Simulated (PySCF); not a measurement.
## Vertical ionisation of several complexes

Computed with PySCF 2.14.0, PBE0, def2-SVP on the ligands and scalar-relativistic core potentials on the metal (def2; Stuttgart 1997 for actinides; CRENBL for Ra), no spin-orbit coupling, vacuum. One electron is taken off at the relaxed geometry; the lower of the one or two spin states computed is given. Charges are Mulliken's.

The compounds:

```tsv
compound	state	point group	M–first ligand (Å)
HgBr2	singlet	D∞h	2.412
PbCl4	singlet	Td	2.413
BiF3(NH3)	singlet	C1	2.039
Y(NC)3	singlet	D3h	2.174
LaOF	singlet	Cs	1.941
Tl(OH)3(H2O)	singlet	C1	2.094
```

Question: Order them by vertical ionisation energy, lowest first.
A. BiF3(NH3)
B. Tl(OH)3(H2O)
C. HgBr2
D. LaOF
E. Y(NC)3
F. PbCl4

Answer: D (8.54 eV), B (10.21 eV), C (10.39 eV), E (10.52 eV), A (10.66 eV), F (11.53 eV).

Question: What are the other results?

Answer: 
| compound | ionisation energy (eV) | −ε(HOMO) (eV) | state after | change of charge on M (e) | spin on M after (e) |
| --- | --- | --- | --- | --- | --- |
| HgBr2 | 10.39 | 8.29 | doublet | 0.19 | -0.02 |
| PbCl4 | 11.53 | 9.61 | doublet | 0.05 | -0.07 |
| BiF3(NH3) | 10.66 | 8.47 | doublet | 0.23 | 0.11 |
| Y(NC)3 | 10.52 | 8.83 | doublet | 0.23 | 0.00 |
| LaOF | 8.54 | 6.43 | doublet | 0.61 | 0.10 |
| Tl(OH)3(H2O) | 10.21 | 8.10 | doublet | 0.16 | -0.07 |

One start shape was tried for each compound. Distances are means of the shortest metal–ligand contacts. Open shells may have lower solutions than those found. Ligands: NC cyanide bound by N.

Cost: 18 timed runs behind this (inputs of 3 to 10 atoms) took 1.3 s to 2.9 min of wall time each (median 11 s), on 2 threads of various Arm Neoverse and Intel Xeon processors. The hosts were shared with other jobs, which can slow a run.
